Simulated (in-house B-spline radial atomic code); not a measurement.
Radial electron density of No6+, [Rn] 5f10. Computed with a B-spline radial code for spherical atoms: Dirac-Kohn-Sham LDA exchange-only, spherical fractional occupations, Fermi nucleus of rms radius 5.89892 fm.

Columns: r (bohr), 4πr²n(r) (electrons per bohr), bar.

```
0.000196    4.751 #
0.000243    6.519 #
0.000302    8.874 ##
0.000375    11.94 ###
0.000465     15.9 ###
0.000578    21.05 #####
0.000717    27.56 ######
 0.00089    35.78 ########
 0.00111    46.22 ##########
 0.00137     58.3 #############
  0.0017    72.94 ################
 0.00211    89.74 ####################
 0.00262    108.2 ########################
 0.00326    127.3 ############################
 0.00404      145 ################################
 0.00502    159.4 ###################################
 0.00623    167.9 #####################################
 0.00773    168.9 #####################################
  0.0096    162.8 ###################################
  0.0119      153 #################################
  0.0148    146.1 ################################
  0.0184    149.9 #################################
  0.0228    166.7 ####################################
  0.0283    189.4 #########################################
  0.0351    202.3 ############################################
  0.0436    193.7 ##########################################
  0.0541    172.8 ######################################
  0.0671    166.7 ####################################
  0.0833    186.5 #########################################
   0.103    201.4 ############################################
   0.128    177.5 #######################################
   0.159    138.9 ##############################
   0.198    137.1 ##############################
   0.246      152 #################################
   0.305    127.1 ############################
   0.378    79.03 #################
    0.47    56.65 ############
   0.583    54.34 ############
   0.723    45.09 ##########
   0.898    30.97 #######
    1.11    20.48 ####
    1.38    12.14 ###
    1.72    5.363 #
    2.13    1.599 
    2.65   0.2702 
    3.28  0.02484 
    4.08 0.0009529 
    5.06 1.407e-05
```

On this grid the curve has 4 maxima, near 0.00773, 0.0351, 0.103, 0.246 bohr.

The 6p3/2 radial function P(r) = rR(r), positive near the nucleus, with its small component Q(r) (sign convention: Q ≈ (P' + κP/r)/2c):

```
r (bohr)         P           Q
0.000717  0.001119  -0.0002167
 0.00111  0.002468  -0.0004788
  0.0017  0.005278   -0.001027
 0.00262   0.01122   -0.002193
 0.00404   0.02324   -0.004575
 0.00623   0.04616   -0.009203
  0.0096   0.08558    -0.01746
  0.0148    0.1421    -0.03033
  0.0228    0.1942    -0.04559
  0.0351    0.1765    -0.05364
  0.0541  0.006754    -0.03804
  0.0833    -0.237      0.0037
   0.128   -0.1729     0.03157
   0.198    0.2888    0.005521
   0.305    0.1969    -0.02161
    0.47   -0.4991   0.0008853
   0.723   -0.1061     0.01342
    1.11    0.8866   -0.001415
    1.72    0.8103   -0.006267
    2.65    0.2185   -0.001964
    4.08   0.01391  -0.0001304
```

Cost: the run behind this took 2.1 s (wall time) on one thread (processor not recorded).
